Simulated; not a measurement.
Bk II, configuration [Hg] 5f9.25 6p5.75 7s1 (fractional occupations, a model configuration). Calculated with a radial shooting solver on a logarithmic mesh with Libxc functionals: Dirac Kohn-Sham, PBEsol, spin-unpolarised, spherical densities, point nucleus; open shells fill j = l - 1/2 first.

Radial electron density D(r) = 4 pi r^2 rho(r):

| r (bohr) | D(r) (e/bohr) |
|---|---|
| 0.001843 | 63.02 |
| 0.002538 | 86.39 |
| 0.003468 | 111.9 |
| 0.004775 | 136.6 |
| 0.006576 | 152.7 |
| 0.009056 | 154.1 |
| 0.01237 | 143.0 |
| 0.01704 | 135.0 |
| 0.02346 | 150.7 |
| 0.03231 | 182.4 |
| 0.04415 | 186.4 |
| 0.06079 | 158.6 |
| 0.08372 | 166.1 |
| 0.1153 | 185.8 |
| 0.1575 | 138.1 |
| 0.2169 | 124.7 |
| 0.2987 | 131.8 |
| 0.4114 | 70.82 |
| 0.562 | 47.17 |
| 0.7739 | 38.35 |
| 1.066 | 21.78 |
| 1.468 | 12.02 |
| 2.005 | 5.095 |
| 2.761 | 1.491 |
| 3.803 | 0.4613 |
| 5.237 | 0.1182 |
| 7.154 | 0.01375 |
| 9.853 | 0.0004036 |

D(r) has 4 maxima, at r = 0.00790, 0.0388, 0.109, 0.267 bohr, and minima at 0.0168, 0.0685, 0.192 bohr, inside which lie 2.11, 10.83, 30.25 electrons.

Time and hardware: the run behind this took 0.26 s of wall time on one thread (processor not recorded).
